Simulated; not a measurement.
Reaction (formal exchange of groups at a C–O bond): `OC(Cl)O[SiH3]` + `C=O` → `O=CC(Cl)O[SiH3]` + H₂O

Program: an electronic-structure code. Geometries: PBE0-D4/def2-TZVP. ΔE: electronic, gas phase. CBS: MP2 limit from def2 TZ/QZ plus the TZ coupled-cluster correction, frozen cores. This one scheme is used for every species. DFT in def2-TZVPP. One conformer a species, not always the lowest.

`OC(Cl)O[SiH3]`:

Z-matrix (Å, degrees):
```
C
Cl 1 1.803
O 1 1.373 2 106.9
O 1 1.369 2 111.2 3 124.2
H 1 1.092 2 105.9 3 -120.0
Si 3 1.664 1 122.8 2 -179.0
H 4 0.965 1 108.5 2 -59.2
H 6 1.483 3 111.2 1 -77.4
H 6 1.479 3 105.1 1 163.3
H 6 1.486 3 109.4 1 43.7
```

`C=O`:

Cartesian coordinates in Å:
```
C -0.004 0.002 0.002
O 1.038 -0.421 -0.403
H -0.057 0.832 0.735
H -0.977 -0.412 -0.333
```

`O=CC(Cl)O[SiH3]`:

Z-matrix (Å, degrees):
```
C
C 1 1.517
O 1 1.365 2 109.1
Cl 1 1.812 2 104.7 3 -120.2
H 1 1.093 2 111.0 3 126.3
O 2 1.194 1 123.1 3 -134.1
H 2 1.108 1 113.5 3 45.7
Si 3 1.668 1 124.8 2 177.1
H 8 1.478 3 104.8 1 -160.0
H 8 1.481 3 110.8 1 80.4
H 8 1.486 3 108.7 1 -40.7
```

H₂O:

Z-matrix (Å, degrees):
```
O
H 1 0.960
H 1 0.960 2 105.1
```

```json
{"species": "`OC(Cl)O[SiH3]`", "r2SCAN0-D4 energy (Eh)": "-941.20462"}
{"species": "`C=O`", "r2SCAN0-D4 energy (Eh)": "-114.46812"}
{"species": "`O=CC(Cl)O[SiH3]`", "r2SCAN0-D4 energy (Eh)": "-979.27324"}
{"species": "H₂O", "r2SCAN0-D4 energy (Eh)": "-76.41199"}
```

(1) Work out ΔE.

Largest T1 diagnostic among the species: 0.015.

Answers

(1) ΔE = (-979.27324) + (-76.41199) − (-941.20462) − (-114.46812) = -0.01249 Eh = -32.8 kJ/mol. CCSD(T)/CBS gives -40.0 kJ/mol.

In def2-TZVPP, CCSD(T) changes the Hartree–Fock value by −12.6 kJ/mol (the triples alone add −1.5 kJ/mol) and MP2 changes it by −17.9 kJ/mol. The D4 term adds −5.1 kJ/mol with B3LYP and −2.9 kJ/mol with PBE0; it sums over pairs of atoms, weighted by their polarisabilities, and B3LYP, whose exchange is more repulsive, gets the larger term. At CCSD(T), def2-SVP lies +21.6 kJ/mol from the extrapolated value and def2-TZVPP +5.3 kJ/mol.

B3LYP here is the variant with VWN-RPA as its local correlation; programs differ in this.

Wall-clock times of runs on species here (3 to 11 atoms): PBE0-D4/def2-TZVPP single point (4 runs), 0.2 to 4.2 s each; CCSD(T)/def2-SVP single point (4 runs), 0.15 to 8.5 s each; r2SCAN0-D4/def2-TZVPP single point (4 runs), 0.4 to 7 s each; PBE0-D4/def2-TZVP relaxation (4 runs), 0.8 to 67 s each; PBE0-D4/def2-TZVP vibrational analysis (4 runs), 0.8 s to 3.7 min each; CCSD(T)/def2-TZVPP single point (4 runs), 0.3 s to 5.2 min each. They ran on 2 to 4 threads of Arm Neoverse V1 (where recorded). Some hosts were shared with other jobs. The program was a development build.
